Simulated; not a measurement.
Geometry optimisation, DFT LDA, scalar-relativistic, plane waves, PAW.

input.yaml

```yaml
crystal:
  lattice:
    - [6.82, 0.0, 0.0]
    - [-3.41, 5.906293, 0.0]
    - [0.0, 0.0, 14.9]
  atoms:
    - { symbol: Ti, position: [0.0, 0.0, 0.1644295] }
    - { symbol: S, position: [0.3333333, 0.1666667, 0.261745] }
    - { symbol: S, position: [0.1666667, 0.3333333, 0.0671141] }
    - { symbol: Ti, position: [0.0, 0.5, 0.1644295] }
    - { symbol: S, position: [0.3333333, 0.6666667, 0.261745] }
    - { symbol: S, position: [0.1666667, 0.8333333, 0.0671141] }
    - { symbol: Ti, position: [0.5, 0.0, 0.1644295] }
    - { symbol: S, position: [0.8333333, 0.1666667, 0.261745] }
    - { symbol: S, position: [0.6666667, 0.3333333, 0.0671141] }
    - { symbol: Ti, position: [0.5, 0.5, 0.1644295] }
    - { symbol: S, position: [0.8333333, 0.6666667, 0.261745] }
    - { symbol: S, position: [0.6666667, 0.8333333, 0.0671141] }
    - { symbol: "N", position: [0.8274745, 0.6738549, 0.4322148] }
    - { symbol: "N", position: [0.85406, 0.8541901, 0.4389262] }
basis:
  ecutwfc: 420.0
kpoints:
  mp_grid: { grid: [4, 4, 1] }
hamiltonian:
  xc: lda
scf:
  occupations: { method: gaussian, width: 0.15 }
  lower_state_search: "off"
relax:
  f_tol: 0.03
  max_steps: 60
  adjacent_minimum: "off"
```

Run as:

```bash
$ dft run input.yaml --threads 4 --pin off --max-ram 10240MiB --backend cpu --events-out ev --progress --plain --runs-dir out
```

Q: Where does it end, and by what steps?

A: The forces met the threshold. The force dipped under the threshold on the way, but the program's further checks kept it going. Limits of this set-up: coarse k mesh, slab without dipole correction, no dispersion correction for a molecule that may bind weakly, a typed lattice constant that wasn't relaxed here. After 27 steps the energy has fallen by 0.755 eV; N13 moved furthest, 1.46 Å.

| step | energy less start (eV) | largest force component (eV/Å) | accepted |
| --- | --- | --- | --- |
| 0 | 0.0000 | 6.390 | yes |
| 1 | -0.6306 | 1.045 | yes |
| 2 | -0.6875 | 0.447 | yes |
| 3 | -0.7034 | 0.691 | yes |
| 4 | -0.7136 | 0.020 | yes |
| 5 | -0.7136 | 0.020 | yes |
| 6 | -0.7191 | 0.078 | yes |
| 7 | -0.7230 | 0.530 | yes |
| 8 | -0.7262 | 0.176 | yes |
| 9 | -0.7188 | 1.556 | no |
| 10 | -0.7279 | 0.060 | yes |
| 11 | -0.7300 | 0.232 | yes |
| 12 | -0.7169 | 2.185 | no |
| 13 | -0.7348 | 0.261 | yes |
| 14 | -0.7347 | 0.171 | no |
| 15 | -0.7362 | 0.104 | yes |
| 16 | -0.7374 | 0.032 | yes |
| 17 | -0.7389 | 0.093 | yes |
| 18 | -0.7398 | 0.570 | yes |
| 19 | -0.7411 | 0.431 | yes |
| 20 | -0.7443 | 0.020 | yes |
| 21 | -0.7443 | 0.020 | yes |
| 22 | -0.7482 | 0.195 | yes |
| 23 | -0.7508 | 0.302 | yes |
| 24 | -0.7520 | 0.262 | yes |
| 25 | -0.7529 | 0.245 | yes |
| 26 | -0.7531 | 0.056 | yes |
| 27 | -0.7545 | 0.008 | yes |

```xyz
14
Lattice="6.8200 0.0000 0.0000 -3.4100 5.9063 0.0000 0.0000 0.0000 14.9000" Properties=species:S:1:pos:R:3
Ti 0.120 -0.064 2.433
S 1.917 0.941 3.810
S 0.202 1.905 1.049
Ti -1.469 2.967 2.411
S 0.177 3.877 3.805
S -1.493 4.852 1.038
Ti 3.615 -0.063 2.432
S 5.319 0.910 3.807
S 3.589 1.902 1.040
Ti 1.940 2.820 2.422
S 3.614 3.874 3.796
S 1.910 4.882 1.044
N 1.931 4.341 6.538
N 1.938 5.413 6.757
```

Whether the end is a true minimum wasn't checked by a vibrational analysis.

Time of the run: 110 s on 4 threads of Intel(R) Xeon(R) Platinum 8488C (Sapphire Rapids), with other jobs on the host, peak memory 1.3 GiB.
